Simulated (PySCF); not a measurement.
C4H10Si. Atoms are numbered in the order given.

```xyz
15

C     -0.2701    -0.7207     1.3166
C      0.2701     0.7207     1.3166
C     -0.1363     1.4039    -0.0098
Si     0.0000     0.0000    -1.2945
C      0.1363    -1.4039    -0.0098
H      0.0862    -1.2832     2.1958
H     -1.3723    -0.6888     1.3906
H     -0.0862     1.2832     2.1958
H      1.3723     0.6888     1.3906
H     -1.1862     1.7403     0.0416
H      0.4739     2.2917    -0.2346
H     -1.2040    -0.1029    -2.1730
H      1.2040     0.1029    -2.1730
H      1.1862    -1.7403     0.0416
H     -0.4739    -2.2917    -0.2346
```
Charge 0, spin multiplicity 1.

Geometry optimised at B3LYP-D3(BJ)/def2-SVP. One conformer was computed; it need not be the lowest.

Calculation: PBE/def2-TZVP in PySCF.

ESP charges are fitted to the potential on shells at 1.4 to 2.0 van der Waals radii. Atomic charges (e):

```csv
atom,meta-Löwdin,IAO,Mulliken,ESP fit,Löwdin
C1,-0.20,-0.26,-0.17,-0.02,-0.28
C2,-0.20,-0.26,-0.17,-0.02,-0.28
C3,-0.44,-0.54,-0.31,-0.20,-0.38
Si4,0.55,0.70,0.19,0.29,0.29
C5,-0.44,-0.54,-0.31,-0.20,-0.38
H6,0.11,0.14,0.10,0.01,0.13
H7,0.10,0.13,0.09,0.05,0.14
H8,0.11,0.14,0.10,0.01,0.13
H9,0.10,0.13,0.09,0.05,0.14
H10,0.12,0.15,0.11,0.07,0.14
H11,0.12,0.15,0.12,0.06,0.14
H12,-0.09,-0.12,-0.04,-0.11,-0.03
H13,-0.09,-0.12,-0.04,-0.11,-0.03
H14,0.12,0.15,0.11,0.07,0.14
H15,0.12,0.15,0.12,0.06,0.14
```

Computed Mayer and Wiberg (Löwdin basis) orders of the bonds:
```
bond     Mayer  Wiberg
-------  -----  ------
C1–C2     1.00    1.21
C2–C3     1.01    1.23
C3–Si4    1.01    1.11
C1–C5     1.01    1.23
Si4–C5    1.01    1.11
C1–H6     0.94    0.85
C1–H7     0.95    0.84
C2–H8     0.94    0.85
C2–H9     0.95    0.84
C3–H10    0.94    0.85
C3–H11    0.94    0.86
Si4–H12   0.94    0.93
Si4–H13   0.94    0.93
C5–H14    0.94    0.85
C5–H15    0.94    0.86
```
